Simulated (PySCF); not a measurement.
What does the PBE0-D3(BJ)/def2-SVP structure of `[O-]c1ccc2ccccc2c1` look like in three dimensions? (Charge -1.)

Z-matrix in Å and degrees, rows numbered from 1:
```
O 
C   1  1.2483
C   2  1.4686  1  121.32
C   3  1.3662  2  123.59  1   179.78
C   4  1.4257  3  121.57  2     0.01
C   5  1.4088  4  122.88  3  -179.84
C   6  1.3840  5  121.96  4   179.98
C   7  1.4152  6  118.70  5     0.04
C   8  1.3770  7  120.84  6    -0.04
C   9  1.4311  8  122.07  7    -0.02
C  10  1.4004  5  120.38  4    -0.10
H   3  1.0956  2  115.42  1    -0.19
H   4  1.0974  3  120.29  2  -179.95
H   6  1.0964  5  118.01  4     0.00
H   7  1.0935  6  120.80  5  -179.94
H   8  1.0955  7  119.58  6  -180.00
H   9  1.0950  8  119.98  7  -179.97
H  11  1.0954  2  116.86  1     0.17
```

C4 (aromatic CH carbon) is planar (angles 121.6°, 120.3° and 118.1°, sum 360.0°, 0.00 Å off the plane of its three neighbours). C5 (ring-fusion aromatic carbon) is planar (angles 122.9°, 119.9° and 117.2°, sum 360.0°, 0.00 Å off the plane of its three neighbours). C11 (aromatic CH carbon) is planar (angles 123.6°, 119.5° and 116.9°, sum 360.0°, 0.00 Å off the plane of its three neighbours). C8 (aromatic CH carbon) is planar (angles 120.8°, 119.6° and 119.6°, sum 360.0°, 0.00 Å off the plane of its three neighbours).

Computed with PySCF 2.14.0, PBE0-D3(BJ)/def2-SVP geometry optimisation, gas phase.

Point group: Cs (every atom within 0.08 Å of its image). No frequency check. The geometry's basis has no diffuse functions, a weakness for an anion.

Cost: the PBE0-D3(BJ)/def2-SVP geometry optimisation behind this (18 atoms in its input) took 1.7 min of wall time on 2 threads of AMD EPYC 7R43, with a peak memory of 0.88 GiB. The host was shared, so the time is rough.
